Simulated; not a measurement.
W2(Me)6 (C₆H₁₈W₂), relaxed as a singlet with RKS r2SCAN-D4/def2-SVP, starting from the GFN2-xTB geometry. Force threshold 0.03 eV/Å.

In the def2 sets W takes a core potential; there is no spin–orbit coupling. The restricted singlet is unstable towards broken spin symmetry in Hartree–Fock (as tested in another run); at r2SCAN-D4/def2-SVP this wasn't settled. The relaxation made no stability test and no search for a lower SCF solution.

Start:

Cartesian coordinates in Å:
```
W -1.1890 0.0848 -0.3728
C -1.1480 1.2380 -2.2104
C -1.8598 -1.9573 -0.6717
C -2.2353 1.0929 1.2389
W 1.1893 -0.0842 0.3716
C 1.6816 -2.1965 0.3018
C 1.2288 0.7253 2.3848
C 2.3329 1.0984 -1.0434
H -2.1831 1.3269 -2.5718
H -0.5504 0.7448 -2.9884
H -0.7469 2.2480 -2.0559
H -1.8039 -2.5444 0.2543
H -1.2768 -2.4752 -1.4442
H -2.9102 -1.9193 -0.9960
H -2.2248 0.5025 2.1642
H -3.2805 1.2297 0.9252
H -1.8061 2.0797 1.4545
H 2.7349 -2.3032 0.6001
H 1.5636 -2.6129 -0.7071
H 1.0638 -2.7852 0.9924
H 0.9571 1.7892 2.4023
H 2.2554 0.6218 2.7670
H 0.5518 0.1850 3.0593
H 2.2737 0.6876 -2.0598
H 1.9976 2.1431 -1.0735
H 3.3844 1.0806 -0.7214
```

(1) Estimate the energy that the relaxation releases and the steps that it takes.

(2) Does the start keep its bonding?

(3) Predict the relaxed structure.

Results:

(1) 0.66 eV, in 20 steps; 2.2 min on 4 threads of Arm Neoverse V2 on a shared host. The force fell under the threshold at step 7, but the optimiser went on and released 0.012 eV more. No frequencies were taken in this run, so the end may be a saddle point.

(2) By distances, no bond broke or formed. The bond that changes most is W1–W5, from 2.50 to 2.31 Å (atoms count from 1).

(3) 
```tsv
atom	x (Å)	y (Å)	z (Å)
W1	-1.0973	0.0786	-0.3447
C2	-0.9695	1.1887	-2.1335
C3	-1.6781	-1.9338	-0.5921
C4	-2.0404	1.0822	1.2527
W5	1.0972	-0.0790	0.3446
C6	1.4985	-2.1464	0.2297
C7	1.0524	0.7055	2.3018
C8	2.1369	1.1033	-1.0588
H9	-1.9857	1.4725	-2.4742
H10	-0.5431	0.4883	-2.8823
H11	-0.3251	2.0847	-2.1346
H12	-1.7914	-2.3333	0.4379
H13	-0.9799	-2.6075	-1.1182
H14	-2.6696	-1.9820	-1.0857
H15	-1.8046	0.7491	2.2781
H16	-3.1398	1.0678	1.1104
H17	-1.7013	2.1368	1.1741
H18	2.4788	-2.3666	0.6984
H19	1.5833	-2.3673	-0.8553
H20	0.7407	-2.8384	0.6358
H21	0.4874	1.6391	2.4665
H22	2.0867	0.8363	2.6792
H23	0.5620	-0.0770	2.9185
H24	1.8805	0.9780	-2.1249
H25	1.8918	2.1533	-0.7931
H26	3.2297	0.9671	-0.9303
```
Bond lengths (bridged metal pairs left out): 6 × C–W 2.11 Å; 1 × W–W 2.31 Å; 18 × C–H 1.10 to 1.11 Å.
